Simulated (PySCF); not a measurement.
**Radial density of Db⁶²⁺ (dubnium, charge +62)**

BLYP, [Kr] 4d7, high-spin 4F determinant. Calculation: PySCF 2.14, in an uncontracted even-tempered set (18 s from 9.8 bohr⁻², ratio 2.5; 14 p from 13 bohr⁻², ratio 2.5; 8 d from 13 bohr⁻², ratio 2.5; 4 f from 58 bohr⁻², ratio 2.7; 3 g from 87 bohr⁻², ratio 2.7); the spin-free X2C one-electron Hamiltonian (Gaussian nucleus).

```
r (bohr)  4πr²ρ (e/bohr)  4πr²(ρα − ρβ)
  0.0109           143.1         0.0103
  0.0183           151.8         0.1313
  0.0308           213.1         1.0507
  0.0517           174.2         4.5693
  0.0870           194.7         5.6386
   0.146           114.4         0.4771
   0.246           87.44        15.4307
   0.414           13.61         2.8726
   0.697         0.03946         0.0110
```

Densities and radii are taken from the X2C orbitals without a picture-change correction, which distorts them close to the nucleus.

Spin-orbit coupling is strong in this species (close to jj coupling), so the high-spin LS determinant is a model state, not a physical level.
